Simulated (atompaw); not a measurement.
## Building the PAW (atompaw) potential for ruthenium (Ru) (LDA (PW92), scalar-relativistic).

atompaw 4.2.0.5 input, output lines left out:

```
Ru 44
LDA-PW scalarrelativistic loggrid 1500 logderivrange -8 5 326
5 5 4 0 0 0
5 0 0.75
5 1 0.25
4 2 7
0 0 0
c
c
c
v
v
c
c
v
v
c
v
2
1.75 1.40 1.60 1.30
n
n
y
0.65
n
custom rrkj gramschmidtortho sinc
3 0.5 ultrasoft
1.40
1.55
1.75
1.75
1.50
1.75
```

All-electron outer shells of the reference configuration (LDA (PW92), scalar-relativistic, ld1.x):

| shell | level (eV) | outermost node (bohr) | outermost maximum (bohr) |
| --- | --- | --- | --- |
| 3p | -447.31 | 0.16 | 0.36 |
| 3d | -273.90 | – | 0.30 |
| 4s | -76.87 | 0.48 | 0.91 |
| 4p | -46.96 | 0.49 | 0.98 |
| 4d | -5.81 | 0.48 | 1.21 |
| 5s | -4.81 | 1.24 | 2.69 |
| 5p | -1.30 | 1.41 | 3.82 |

(1) Estimate the cutoffs (Ry, on a coarse ladder) from which the occupation-weighted sum of valence levels, in a spherical-Bessel basis at the reference potential, stays within 10 and 1 mRy of its value at 400 Ry.

(2) What does a ghost test show?

(3) Is the overlap operator S = 1 + Σ q|β⟩⟨β| positive definite (Bessel basis up to 400 Ry)?

(4) Which valence shell sets the plane-wave cutoff?

Answers

(1) 45 Ry and 80 Ry.

(2) No extra level below or beside the all-electron valence levels (s, p, d, f tested).

(3) Yes: its lowest eigenvalue is 0.04 (p channel).

(4) 4d: its level needs 50 Ry to come within 1 mRy, against 40 Ry for 5p.

Timing: the atompaw run behind this took 2.6 s of wall time on one thread (processor not recorded).
